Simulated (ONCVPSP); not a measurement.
## Varying the ONCV potential for Pa (Z = 91)

Base potential:

Pa (Z = 91), optimised norm-conserving Vanderbilt (ONCV), made with ONCVPSP 4.0.1 (PBE, scalar-relativistic). Core [Xe] 4f14 5d10, reference 5f2 6s2 6p6 6d1 7s1.5 (charge +0.5). Waves: 6s+7s: rc 2.30 bohr, ncon 4, nbas 7, qcut 6.3 1/bohr, 2 projectors; 6p: rc 3.10 bohr, ncon 4, nbas 8, qcut 3.9 1/bohr, 1 projector; 6d: rc 2.75 bohr, ncon 3, nbas 8, qcut 3.8 1/bohr, 2 projectors, debl 0.5 Ha; 5f: rc 2.05 bohr, ncon 3, nbas 7, qcut 8.5 1/bohr, 2 projectors, debl 1.4 Ha. Local part: polynomial inside 1.95 bohr (lpopt 5, dvloc0 4 Ha). Core correction: Teter function, fcfact 5.25, rcfact 1.3.

Cutoffs, loose and tight: the cutoffs (Ha) at which the residual kinetic energy of the hardest occupied pseudo-wave falls to 1 and 0.1 mHa per electron. They do not see the model core or the augmentation charge, which bear on the density cutoff. Test errors are all-electron minus pseudo excitation energies from the reference, over the configurations 5f2 6s2 6p6 6d1 7s2; 5f2 6s2 6p6 6d1 7s1; 5f2 6s2 6p6 6d1 7s0; 5f3 6s2 6p6 6d0 7s2. A dash means not determined; rows that change the core or the reference have their own tests. The largest error is taken over the tests solved by every variant that gives reliable tests at all: 5f2 6s2 6p6 6d1 7s0; 5f2 6s2 6p6 6d1 7s1; 5f2 6s2 6p6 6d1 7s2.

```csv
change,outcome,"cutoff, loose","cutoff, tight",bound ghosts,GHOST(+) flags above zero,largest test error (meV)
base,generated,27 Ha,31 Ha,none,s,-6.7
"f: rc 1.7; local potential polynomial inside 1.70 bohr (lpopt 5, dvloc0 4 Ha)",generated,31 Ha,35 Ha,none,s,-6.7
f: rc 2.14,generated,27 Ha,30 Ha,none,s,-6.7
f: rc 2.52,generated,23 Ha,26 Ha,none,s,-6.8
f: rc 2.7,generated,21 Ha,24 Ha,none,s,-6.9
f: rc 2.98,generated,18 Ha,20 Ha,none,s,-7.2
```

**Question.** What comes out with this change to the base: f: rc 1.98?

**Answer.** outcome: generated; cutoff, loose: 28 Ha; cutoff, tight: 31 Ha; bound ghosts: none; GHOST(+) flags above zero: s; largest test error (meV): -6.7.

**Question.** What comes out with this change to the base: f: rc 1.52; local potential polynomial inside 1.52 bohr (lpopt 5, dvloc0 4 Ha)?

**Answer.** outcome: generated; cutoff, loose: 34 Ha; cutoff, tight: 86 Ha; bound ghosts: none; GHOST(+) flags above zero: s; largest test error (meV): -6.7.

Reading the sweep of the f radius (base included, trends over the rows without a ghost): The loose cutoff falls from 34 Ha at 1.52 to 18 Ha at 2.98 bohr. A larger radius leaves more room for a smooth pseudo-wave, so fewer plane waves are needed; a smaller one forces it to follow the all-electron wave where it bends sharply.

Cost: 6 timed runs behind this took 6.4 to 6.5 s of wall time each (median 6.5 s), on one thread (processor not recorded).
